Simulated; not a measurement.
All-electron atom: Lr II in [Rn] 5f14 7s1 7d1 (not the ground configuration). All-electron calculation, scalar-relativistic Kohn-Sham, PBE, spin-polarised, spherical densities, point nucleus; open shells are filled with parallel spins first (spin-orbit coupling, left out, can overturn this in heavy ions). Program: a radial shooting solver on a logarithmic mesh with Libxc functionals.

Normalised radial functions P(r) = r R(r), r in bohr:

```
   r/bohr * 7s up, o 7s down, + 7d up (the largest magnitude, 0.672, reaches the edge; | marks zero, & curves that meet)
 0.000689                             +&
 0.000815                             +&
0.0009641                             +&
  0.00115                             + &
  0.00136                             + &
 0.001609                             + &
 0.001903                             + &
 0.002269                             + &
 0.002684                             + &
 0.003176                             + &
 0.003787                             + &
 0.004479                             + &
 0.005299                             + &
 0.006319                             + &
 0.007474                             + &
 0.008842                             +&
  0.01046                             +&
  0.01247                             &
  0.01475                            &+
  0.01745                           & +
  0.02081                           & +
  0.02462                          &  |+
  0.02912                          &  |+
  0.03473                          &  |+
  0.04108                           & |+
  0.04859                            &| +
  0.05748                             |&+
  0.06854                             | +&
  0.08108                             | + &
  0.09592                             | + &
   0.1144                             |+ &
   0.1353                             &
     0.16                          & +|
   0.1908                       &   + |
   0.2258                       &  +  |
   0.2671                          &+ |
   0.3159                            +| &
   0.3767                             |+     &
   0.4456                             |  +     &
   0.5271                             |   + &
   0.6286                           & |   +
   0.7436                    &        | +
   0.8796                &           +|
    1.049                 &       +   |
    1.241                       &     |
    1.468                     +       |  &
    1.736                    +        |            *o
     2.07                     +       |                     *o
    2.449                        +    |                          &
    2.897                           + |                          &
    3.455                             |  +                   &
    4.087                             |       +        &
    4.834                             |         o* +
    5.765                             |    o*          +
    6.819                             | o*              +
    8.067                             |&              +
    9.542                             &           +
    11.38                             &      +
    13.46                             &   +
    15.92                             &+
    18.99                             &
    22.46                             &
```

7s up: eigenvalue -14.601 eV, 6 radial nodes at r = 0.0123, 0.0522, 0.135, 0.293, 0.607, 1.39 bohr, <r> = 3.02 bohr, 90 % of the charge inside 4.34 bohr. 7s down (empty): eigenvalue -13.621 eV, 6 radial nodes at r = 0.0123, 0.0522, 0.135, 0.293, 0.607, 1.39 bohr, <r> = 2.98 bohr, 90 % of the charge inside 4.27 bohr. 7d up: eigenvalue -3.789 eV, 4 radial nodes at r = 0.133, 0.345, 0.848, 3.07 bohr, <r> = 7.16 bohr, 90 % of the charge inside 10.1 bohr.

Timing: the calculation behind this took 0.6 s of wall time on one thread (processor not recorded).
